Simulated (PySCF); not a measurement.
A PySCF script (with the pyscf-properties extension) for the NMR shieldings of `C=[C]([GaH2])OCC`, C4H9GaO, on a GFN2-xTB geometry:

```python
import basis_set_exchange as bse
import numpy as np
from pyscf import gto, dft
from pyscf.prop import nmr

atoms = """
C     0.213916   -0.707675   -2.111225
C     0.588983    0.172168   -1.194130
Ga    1.777675    1.748041   -0.875721
O     0.158420    0.253408    0.111348
C    -0.796314   -0.675160    0.603755
C    -1.064024   -0.344352    2.061638
H     0.639201   -0.648666   -3.099655
H    -0.503674   -1.497220   -1.940575
H     1.703860    2.339708    0.570561
H     2.769172    2.438906   -1.915291
H    -1.716735   -0.597370    0.009666
H    -0.395452   -1.692480    0.503021
H    -0.140230   -0.411286    2.630831
H    -1.789373   -1.038358    2.476342
H    -1.449840    0.668325    2.147522
"""
names = dict.fromkeys(["C", "Ga", "O", "H"], "pcSseg-1")
basis = {el: gto.basis.parse(bse.get_basis(n, elements=[el], fmt="nwchem")) for el, n in names.items()}
mol = gto.M(atom=atoms, basis=basis, charge=0, verbose=0)
mf = dft.RKS(mol, xc="PBE0")
mf.grids.level = 2
mf.grids.alignment = dft.numint.BLKSIZE   # the property module wants whole blocks of grid points
mf.conv_tol = 1e-9
mf.kernel()

calc = nmr.RKS(mf)   # GIAO
C = mf.mo_coeff
Co = C[:, mf.mo_occ > 0]
resp = mf.gen_response(singlet=True, hermi=2)
def vind(x):   # induced exchange potential for any number of trial vectors
    d = np.einsum("pi,xij,qj->xpq", C, 2 * x.reshape(-1, C.shape[1], Co.shape[1]), Co, optimize=True)
    return np.einsum("xpq,pi,qj->xij", resp(d - d.transpose(0, 2, 1)), C, Co, optimize=True).ravel()
mo1, _ = nmr.rhf.solve_mo1(calc, with_cphf=vind)
sigma = calc.kernel(mo1)
for i, s in enumerate(sigma):   # ppm
    print("%2d %-2s %9.2f" % (i, mol.atom_pure_symbol(i), np.trace(s) / 3))
```

Q: What does it print?

A: 
```
 0 C      92.07
 1 C       2.85
 2 Ga   1192.22
 3 O     151.78
 4 C     122.81
 5 C     169.93
 6 H      26.84
 7 H      26.78
 8 H      25.20
 9 H      24.92
10 H      28.02
11 H      28.02
12 H      30.15
13 H      30.59
14 H      30.15
```

These numbers come from an equivalent density-fitted implementation of the same equations, which agrees with the script to about 0.01 ppm for H and up to a few tenths of a ppm for heavy atoms, so last digits may differ.

Relativistic effects, spin–orbit coupling among them, are left out; they matter for Ga and for the light atoms bonded to it.

Size and cost of the density-fitted run: 171 basis functions, 27 s wall time on 1 thread of an Arm Neoverse V1, shared host; peak memory 0.84 GiB.
